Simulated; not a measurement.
Tm II, 68 electrons, occupied as [Kr] 4d10 4f13 5s2 5p5.5 6s1 7s0.5 (fractional occupations, a model configuration).

Calculated with a radial shooting solver on a logarithmic mesh with Libxc functionals: scalar-relativistic Kohn-Sham, LDA (Slater exchange, Perdew-Wang correlation), spin-polarised, spherical densities, finite nucleus; open shells are filled with parallel spins first (spin-orbit coupling, left out, can overturn this in heavy ions); Fermi nuclear charge, rms radius 5.2256 fm.

Energy parts (Ry):
total: -27113.5046
kinetic: 29456.6394
electron-nucleus: -66597.1221
Hartree: 10579.6970
exchange-correlation: -552.7189

Orbitals (lengths in bohr, moments of r in powers of bohr; r(90%) holds 90 % of the orbital's charge):
orbital  occ.  eigenvalue (Ry)      <r>   <1/r>       <r^4>  r(90%)
1s up       1        -4353.631  0.02003   79.00   8.099e-07  0.0363
1s down     1        -4353.627  0.02003   79.00   8.099e-07  0.0363
2s up       1        -735.3313  0.08494   18.41   0.0001252   0.132
2s down     1        -735.3274  0.08494   18.41   0.0001252   0.132
2p up       3        -649.7426  0.07543   16.96  0.00009549   0.123
2p down     3        -649.7385  0.07543   16.96  0.00009549   0.123
3s up       1        -165.8607   0.2212   6.793    0.004712   0.324
3s down     1        -165.8258   0.2212   6.793    0.004710   0.324
3p up       3        -139.9331   0.2205   6.338    0.004983   0.330
3p down     3        -139.8981   0.2204   6.339    0.004980   0.330
3d up       5        -107.8191   0.1999   6.008    0.003894   0.311
3d down     5        -107.7913   0.1999   6.009    0.003891   0.311
4s up       1        -33.31218   0.4982   2.873      0.1146   0.716
4s down     1        -33.24338   0.4982   2.873      0.1146   0.716
4p up       3        -24.78705   0.5289   2.625      0.1522   0.770
4p down     3        -24.71889   0.5289   2.625      0.1522   0.770
4d up       5        -13.45532   0.5722   2.318      0.2372   0.861
4d down     5        -13.38728   0.5722   2.318      0.2372   0.861
5s up       1         -4.79182    1.224   1.084       4.270    1.77
5s down     1         -4.72937    1.225   1.083       4.276    1.77
5p up       3         -2.82374    1.454  0.8981       9.142    2.14
5p down   2.5         -2.76385    1.453  0.8977       9.095    2.14
4f up       7         -1.09622   0.7925   1.698       2.412    1.39
4f down     6         -1.02773   0.7933   1.697       2.416    1.39
6s up       1         -0.86826    3.332  0.3788       233.4    4.83
6s down     0         -0.79360    3.372  0.3755       250.1    4.91
6p up       0         -0.54551    4.309  0.2926       672.2    6.32
6p down     0         -0.48250    4.467  0.2818       794.1    6.59
7s up     0.5         -0.30787    7.503  0.1691        5359    10.5
7s down     0         -0.27737    7.815  0.1626        6378    11.0

The highest occupied level is 7s up at -4.189 eV. The configuration is held as typed, so some empty levels lie below it. Summed over all electrons, <r^2> = 78.70 bohr^2, which gives a Langevin (diamagnetic) susceptibility term of -62.3 x 10^-6 cm^3/mol. The spin density at the nucleus is 60.30 e/bohr^3 (1s -0.10, 2s -0.23, 3s -2.93, 4s 0.61, 5s 1.10, 6s 55.75, 7s 6.11). The electron density at the nucleus is 9.982e+05 e/bohr^3 (large components only).

Time and hardware: the run behind this needed 0.4 s on one thread (processor not recorded).
